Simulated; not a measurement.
Calculated with an electronic-structure code (gas phase, PBE0-D4/def2-TZVP geometries, no zero-point term in ΔE). CCSD(T)/CBS is the MP2 limit (def2-TZVPP, def2-QZVPP) plus CCSD(T) − MP2 in def2-TZVPP, frozen cores. This one scheme is used for every species. DFT in def2-TZVPP. One conformer a species, not always the lowest.

Reaction (silylene formation by 1,1-elimination): `CB[SiH](C)Cl` → `CBC` + `[SiH]Cl`

CCSD(T)/CBS gives +42.4 kcal/mol.

Another level gave +46.3 kcal/mol. Which?
A. B2PLYP/def2-TZVPP
B. r2SCANh-D4/def2-TZVPP
C. B97M-V/def2-TZVPP
D. ωB97X-V/def2-TZVPP

B. r2SCANh-D4 46.3, ωB97X-V 44.9, B97M-V 41.4, B2PLYP 39.3 kcal/mol.

Largest T1 diagnostic among the species: 0.013.

From BLYP to BHLYP (50 % exact exchange), in def2-TZVPP and without D4, ΔE moves by +7.3 kcal/mol. Leaving LDA and LC-ωPBE aside and taking each functional with its dispersion term where it has one, the values, not all of them listed here, spread over 9.4 kcal/mol, from BLYP-D4 to r2SCAN0-D4. LDA lies +7.3 kcal/mol from PBE without D4.

CCSD(T)/CBS has its own doubt, a few kJ/mol and more with outer-core shells, so smaller differences from it don't rank the levels.

Wall-clock times of runs on species here (3 to 13 atoms): BLYP-D4/def2-TZVPP single point (3 runs), 1.2 to 2.1 s each; PBE0-D4/def2-TZVP vibrational analysis (3 runs), 11 to 88 s each. They ran on 2 to 4 threads of AMD EPYC 9R45 (where recorded). Some hosts were shared with other jobs. The program was a development build.
